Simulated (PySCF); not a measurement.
## How methods differ on the ionisation energy of Rn⁴⁷⁺

Rn⁴⁷⁺ [Kr] 4d3 (4F) → Rn⁴⁸⁺ [Kr] 4d2 (3F), as a difference of total energies. Calculation: PySCF 2.14, in an even-tempered Gaussian basis (18 s from 5.6 bohr⁻², ratio 2.5; 14 p from 7.3 bohr⁻², ratio 2.5; 8 d from 7.3 bohr⁻², ratio 2.5; 4 f from 32 bohr⁻², ratio 2.7; 3 g from 47 bohr⁻², ratio 2.7); the spin-free X2C one-electron Hamiltonian (Gaussian nucleus). The calculations carry no spin-orbit coupling.

| method | ionisation energy (eV) |
| --- | --- |
| UHF | 2516.0 |
| M06 | 2518.0 |
| MN15 | 2518.2 |

Spin-orbit coupling is strong in these open shells (close to jj coupling). The scalar numbers leave it out and a first-order estimate fails, so it can dominate the gap to the real levels.

Breit and QED terms and the two-electron picture change are absent.

For comparison: 2535 ± 4 eV (theoretical estimate listed by NIST; NIST Atomic Spectra Database, ionization energies).
